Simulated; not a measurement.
CClF2, charge +1, singlet, geometry from GFN2-xTB (a state made from the parent by changing its charge). Base run: B3LYP/STO-3G run with an electronic-structure code.

Input for the program:
Input:
```yaml
crystal:
  periodic: [false, false, false]
  atoms:
    - {symbol: F, position_ang: [-1.13330522, -0.97686171, 0.02942727]}
    - {symbol: C, position_ang: [-0.35818438, 0.02660437, 0.00008232]}
    - {symbol: F, position_ang: [-0.97656473, 1.13357362, -0.02894239]}
    - {symbol: Cl, position_ang: [1.24340799, -0.09235491, -0.00028575]}
basis:
  gaussian:
    orbitals: STO-3G
hamiltonian:
  xc: b3lyp
total_charge: 1
```

Each row names what was changed in the base input (with any setting that the change needs).

```
change                                                          ΔE vs base (kcal/mol)
--------------------------------------------------------------  ---------------------
base                                                                            0.000
fitting.mean_field = def2-universal-JKFIT                                         [?]
lower_state_search = light                                                      0.000
forces = on                                                                     0.000
lower_state_search = off                                                        0.000
lower_state_search = full                                                       0.000
point_charge = charge:0.5 position_ang:-0.9316, 0.5683, 4.4776                  35.88
fitting.mean_field = cc-pVTZ-JKFIT                                                [?]
final_grid = 10, 20, 41                                                         0.000
accuracy = high                                                                -0.001
nuclear_model = gaussian                                                          [?]
```

Fill in the missing entries.


- fitting.mean_field = def2-universal-JKFIT, ΔE vs base (kcal/mol): -1.06
- fitting.mean_field = cc-pVTZ-JKFIT, ΔE vs base (kcal/mol): -0.207
- nuclear_model = gaussian, ΔE vs base (kcal/mol): 0.196
